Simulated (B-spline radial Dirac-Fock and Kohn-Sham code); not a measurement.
**The Mg-like isoelectronic sequence (12 electrons), Z = 77 to 91**

The computed values come from a radial B-spline solver: Dirac-Fock ΔSCF + Breit + QED. Binding energies in eV, tabulated ground configurations ([Ne] 3s2 throughout). The model has no electron correlation.

```
  ion        1s       2s    2p1/2    2p3/2  outermost level  NIST ionisation energy
Ir⁶⁵⁺   81911.8  18879.8  18346.8  16684.6      7710.1 (3s)               7710 ± 30
Pt⁶⁶⁺   84345.1  19483.1  18939.0  17173.7      7957.5 (3s)               7960 ± 40
Au⁶⁷⁺   86825.2  20099.2  19543.9  17670.2      8209.9 (3s)               8210 ± 40
Hg⁶⁸⁺   89352.7  20728.5  20161.8  18174.0      8467.3 (3s)               8470 ± 50
Tl⁶⁹⁺   91928.8  21371.2  20792.8  18685.2      8729.9 (3s)               8730 ± 50
Pb⁷⁰⁺   94553.9  22027.4  21437.4  19203.8      8997.7 (3s)               9000 ± 60
Bi⁷¹⁺   97229.3  22697.7  22095.7  19729.8      9270.8 (3s)               9270 ± 60
Po⁷²⁺   99955.4  23382.2  22768.1  20263.3      9549.3 (3s)               9550 ± 70
At⁷³⁺  102735.1  24081.5  23454.9  20804.3      9833.4 (3s)               9830 ± 90
Rn⁷⁴⁺  105563.4  24795.0  24156.5  21352.7     10122.9 (3s)              10120 ± 90
Fr⁷⁵⁺  108449.7  25524.4  24873.2  21908.6     10418.3 (3s)             10420 ± 100
Ra⁷⁶⁺  111390.8  26269.3  25605.4  22472.1     10719.6 (3s)             10720 ± 110
Ac⁷⁷⁺         ?        ?        ?        ?                ?                       ?
Th⁷⁸⁺  117443.1  27807.6  27117.8  23621.7     11340.0 (3s)             11340 ± 120
Pa⁷⁹⁺  120562.1  28602.6  27898.9  24207.8     11659.7 (3s)             11660 ± 140
```

**Question.** Fill in the row of Ac⁷⁷⁺.

**Answer.** 1s 114391.1, 2s 27030.7, 2p1/2 26353.5, 2p3/2 23043.1, outermost 11026.9 (3s), NIST 11030 ± 120 eV.

NIST's values are for the lowest levels; a dash marks a value that is missing or belongs to another shell. Their kind here: theoretical.
